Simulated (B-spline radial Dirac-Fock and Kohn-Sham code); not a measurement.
# 3d5/2 emission of Es⁴⁺

System: Es⁴⁺, 1s2 2s2 2p6 3s2 3p6 3d10 4s2 4p6 4d10 4f14 5s2 5p6 5d10 5f9 6s2 6p6, inside a Watson sphere of charge -4 and radius 1.6 Å (a model of the Madelung potential; inside it an electron's potential energy is raised by 36.0 eV).

The run's input, task.json:

```json
{"items": [{
  "Z": 99,
  "q": 4,
  "cfg": [[1, 0, 2], [2, 0, 2], [2, 1, 6], [3, 0, 2], [3, 1, 6], [3, 2, 10], [4, 0, 2], [4, 1, 6], [4, 2, 10], [4, 3, 14], [5, 0, 2], [5, 1, 6], [5, 2, 10], [5, 3, 9], [6, 0, 2], [6, 1, 6]],
  "A": 252,
  "rrms": 5.8505,
  "watson": [-4, 1.6],
  "do": ["binding", "quiet", "decay"],
  "holes": ["K", "L1", "L2", "L3", "M1", "M2", "M3", "M4", "M5", "N1", "N2", "N3", "N4", "N5", "N6", "N7"]
}]}
```

Launch: `python xray_run.py task.json out`

Calculated with a radial finite-basis atomic code, using independent-particle radiative and Coulomb Auger rates from relativistic LDA hole-state orbitals, with Dirac-Fock energies.

| line | multipole | energy (eV) | rate (s⁻¹) | share (%) |
| --- | --- | --- | --- | --- |
| M5-N3 | E1 | 3030.9 | 1.05e+13 | 2.53 |
| M5-N6 | E1 | 3806.7 | 1.80e+13 | 4.37 |
| M5-N7 | E1 | 3823.5 | 3.53e+14 | 85.6 |
| M5-O3 | E1 | 4103.6 | 2.58e+12 | 0.624 |
| M5-P3 | E1 | 4359.7 | 4.55e+11 | 0.110 |
| M5-O6 | E1 | 4371.0 | 1.36e+12 | 0.330 |
| M5-O7 | E1 | 4373.0 | 2.66e+13 | 6.45 |

The listed lines hold 100.0 % of the radiative rate. The radiative width is 0.272 eV in the length form and 0.273 eV in the velocity form; the two differ because the transition energies are not eigenvalue differences of the potential that gave the orbitals.
